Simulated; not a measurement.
SiEtMe3 (C5H14Si). Total charge 0; singlet. Geometry PBE-D4/def2-SVP; atoms count from 1.

```xyz
20

Si    0.322   -0.382   -0.001
C    -1.082    0.513    0.924
C    -1.638    1.759    0.218
H    -0.703    0.781    1.936
H    -1.896   -0.226    1.100
H    -2.455    2.241    0.796
H    -0.852    2.528    0.065
H    -2.050    1.514   -0.783
C     1.766    0.817   -0.280
H     1.465    1.673   -0.919
H     2.616    0.307   -0.779
H     2.137    1.227    0.683
C    -0.312   -1.002   -1.678
H     0.487   -1.535   -2.234
H    -0.661   -0.163   -2.315
H    -1.161   -1.705   -1.549
C     0.910   -1.854    1.039
H     0.083   -2.570    1.224
H     1.295   -1.520    2.025
H     1.727   -2.405    0.527
```

Estimate the Mulliken populations from the PBE0/def2-TZVP orbitals of the program.


```tsv
atom	charge (e)
Si1	0.35
C2	-0.28
C3	-0.39
H4	0.11
H5	0.11
H6	0.13
H7	0.12
H8	0.12
C9	-0.50
H10	0.13
H11	0.13
H12	0.13
C13	-0.49
H14	0.13
H15	0.13
H16	0.13
C17	-0.48
H18	0.13
H19	0.13
H20	0.13
```
Mulliken values depend strongly on the basis.

And the Mayer bond orders between heavy atoms (over 0.3)?

Si1–C2 0.98 (1.91 Å); Si1–C9 0.99 (1.90 Å); Si1–C13 0.99 (1.90 Å); Si1–C17 1.01 (1.90 Å); C2–C3 0.99 (1.54 Å).
